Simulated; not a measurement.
A set of 12 reactions (group exchange), with CCSD(T)/CBS values in kJ/mol:

```tsv
reaction	ΔE
`COB(O)Cl` + CH₃NH₂ → `NCB(O)Cl` + CH₃OH	130.5
`[AlH2][CH2][SiH2][SeH]` + CH₄ → `C[SiH2][CH2][AlH2]` + H₂Se	110.1
`[SiH3][O][Al]([SH])[SH]` + `CSCS` → `[SiH3]CSCS` + `[OH][Al]([SH])[SH]`	122.5
`[Cl][InH][Cl]` + `OC=C(Cl)Cl` → `[OH][InH][Cl]` + `ClC=C(Cl)Cl`	83.7
`CC(C)[O][SnH2][F]` + `CC(C)C` → `CC(C)CC(C)C` + `[OH][SnH2][F]`	-29.4
`[F][Ga]([F])[O][SiH3]` + `C#N` → `N#[C][Ga]([F])[F]` + `O[SiH3]`	36.7
`CC[O][Ti]([F])([F])[F]` + `FBS` → `CCB(F)S` + `[OH][Ti]([F])([F])[F]`	-63.6
`B[SiH](C)S` + `BF` → `B[SiH](C)BF` + H₂S	84.1
`[CH3][GeH]([CH3])[SiH3]` + CH₄ → `[CH3][GeH]([CH3])[CH3]` + SiH₄	30.6
`[OH][GeH]([F])[SiH2]Cl` + `[F][AlH2]` → `[F][AlH][SiH2]Cl` + `[OH][GeH2][F]`	7.7
`C/C=N/CF` + `[OH][GeH2][OH]` → `[OH][GeH]([OH])[CH2]F` + `CC=N`	-14.1
`CO[Si](Cl)(OC)[Se]C` + `[F][GaH][F]` → `C[Se][Ga]([F])[F]` + `CO[SiH](Cl)OC`	-24.8
```

Gas-phase electronic energies from the program, PBE0-D4/def2-TZVP geometries. CCSD(T)/CBS adds triple-zeta CCSD(T) − MP2 to the extrapolated MP2 energy (def2 sets, frozen cores). This one scheme is used for every species. DFT in def2-TZVPP. B3LYP here is the variant with VWN-RPA as its local correlation; programs differ in this. def2 core potentials past Kr. For Ga, Ge, In, Se, Sn, Ti outer-core shells are correlated without core-valence functions, which leaves a few kJ/mol of doubt a bond. Scalar relativity is left out up to krypton. One conformer a species, not always the lowest. Close contacts that the SMILES don't draw, and that count in the energies: Se···Al 2.70 Å in `[AlH2][CH2][SiH2][SeH]`.

Question: Give the mean, mean absolute and largest difference (level minus CCSD(T)/CBS, kJ/mol) for: PBE-D4, B3LYP-D4, B2PLYP, PBE, r2SCAN, PBE0, MP2/def2-TZVPP, SCS-MP2/def2-TZVPP, CCSD/def2-TZVPP, CCSD(T)/def2-TZVPP, HF/def2-QZVPP, MP2/def2-QZVPP, SCS-MP2/def2-QZVPP, HF/CBS(def2). (Estimate.)

Answer: The calculation gave: 
```json
{"level": "PBE-D4", "mean": "-0.8", "mean absolute": "6.3", "largest": "-15.5"}
{"level": "B3LYP-D4", "mean": "2.7", "mean absolute": "4.4", "largest": "9.0"}
{"level": "B2PLYP", "mean": "1.3", "mean absolute": "4.6", "largest": "-8.5"}
{"level": "PBE", "mean": "-1.9", "mean absolute": "7.0", "largest": "-17.4"}
{"level": "r2SCAN", "mean": "1.6", "mean absolute": "4.4", "largest": "8.7"}
{"level": "PBE0", "mean": "-0.4", "mean absolute": "6.0", "largest": "14.1"}
{"level": "MP2/def2-TZVPP", "mean": "0.5", "mean absolute": "3.4", "largest": "9.2"}
{"level": "SCS-MP2/def2-TZVPP", "mean": "0.9", "mean absolute": "4.1", "largest": "-8.1"}
{"level": "CCSD/def2-TZVPP", "mean": "-0.4", "mean absolute": "3.7", "largest": "-9.1"}
{"level": "CCSD(T)/def2-TZVPP", "mean": "-0.5", "mean absolute": "2.3", "largest": "-4.9"}
{"level": "HF/def2-QZVPP", "mean": "6.2", "mean absolute": "16.7", "largest": "34.8"}
{"level": "MP2/def2-QZVPP", "mean": "0.9", "mean absolute": "4.0", "largest": "11.0"}
{"level": "SCS-MP2/def2-QZVPP", "mean": "1.2", "mean absolute": "3.7", "largest": "9.3"}
{"level": "HF/CBS(def2)", "mean": "6.3", "mean absolute": "16.8", "largest": "34.7"}
```

The largest T1 diagnostic in the set is 0.023, for `[OH][Ti]([F])([F])[F]` (customary mark 0.02).

CCSD(T)/CBS is a level of theory with its own doubt, and the functionals carry their triple-zeta basis error, so these figures describe this set and don't rank the functionals.

Wall times of runs on species here (3 to 23 atoms): PBE-D4/def2-TZVPP single point (47 runs), 0.2 to 23 s each on 2 to 4 threads, plus one NVIDIA H100 GPU for 6 of the runs; PBE0-D4/def2-TZVPP single point (47 runs), 0.25 to 19 s each on 2 to 4 threads, plus one NVIDIA H100 GPU for 6 of the runs; CCSD(T)/def2-QZVPP single point (13 runs), 3.1 s to 3.1 min each on 2 to 4 threads, plus one NVIDIA H100 GPU for 3 of the runs; MP2/def2-QZVPP single point (34 runs), 4.3 to 56 s each on 2 to 4 threads, plus one NVIDIA H100 GPU for 6 of the runs; CCSD(T)/def2-TZVPP single point (47 runs), 0.3 s to 13 min each on 2 to 4 threads, plus one NVIDIA H100 GPU for 10 of the runs; PBE0-D4/def2-TZVP vibrational analysis (37 runs), 1.7 s to 5.8 min each on 2 to 4 threads, plus one NVIDIA H100 GPU for 2 of the runs. They ran on various AMD EPYC, Arm Neoverse and Intel Xeon processors (where recorded). Some hosts and some GPUs were shared with other jobs. The program was a development build.
